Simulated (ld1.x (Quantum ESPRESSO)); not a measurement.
## Pseudopotential generation for Mn (Z = 25): ultrasoft, PBE, scalar-relativistic.

- Element: manganese (Mn)
- Generator: ld1.x (Quantum ESPRESSO) 7.5
- Type: ultrasoft
- Functional: PBE
- Relativity: scalar-relativistic
- Frozen core: [Ne] 3s2
- Valence charge: 13
- Reference configuration: 3p6 3d5 4s2 4p0
- Partial waves: 4s (bound): rcut 1.80, rcutus 2.00 bohr; 4s channel at 1.55 Ry: rcut 1.80, rcutus 2.00 bohr; 3p (bound): rcut 1.50, rcutus 1.65 bohr; 4p (bound, empty): rcut 1.50, rcutus 1.65 bohr; 3d (bound): rcut 2.00, rcutus 2.15 bohr; 3d channel at 4.3 Ry: rcut 2.00, rcutus 2.15 bohr
- Local potential: all-electron potential smoothed inside 1.25 bohr (lloc = -2)
- Core correction: none
- Augmentation charge: PSQ, inside the norm-conserving radii

All-electron outer shells of the reference configuration (PBE, scalar-relativistic, ld1.x):

```json
{"shell": "2p", "level (eV)": "-630.19", "outermost node (bohr)": "–", "outermost maximum (bohr)": "0.19"}
{"shell": "3s", "level (eV)": "-85.88", "outermost node (bohr)": "0.34", "outermost maximum (bohr)": "0.74"}
{"shell": "3p", "level (eV)": "-54.59", "outermost node (bohr)": "0.31", "outermost maximum (bohr)": "0.75"}
{"shell": "3d", "level (eV)": "-6.77", "outermost node (bohr)": "–", "outermost maximum (bohr)": "0.76"}
{"shell": "4s", "level (eV)": "-5.11", "outermost node (bohr)": "1.05", "outermost maximum (bohr)": "2.51"}
{"shell": "4p", "level (eV)": "-1.37", "outermost node (bohr)": "1.16", "outermost maximum (bohr)": "3.43"}
```

(1) Does this generation succeed?

Results:

(1) No. ld1.x (Quantum ESPRESSO) 7.5 stopped with "run_pseudo: Errors in PS-KS equation": the pseudo-atom solver did not find the valence states with the expected number of nodes, which is the usual sign of a ghost state. Before that it printed "Warning: n=1, l=0 expected 0 nodes, found 1".

Cost: the run behind this lasted 0.56 s of wall time on one thread (processor not recorded).
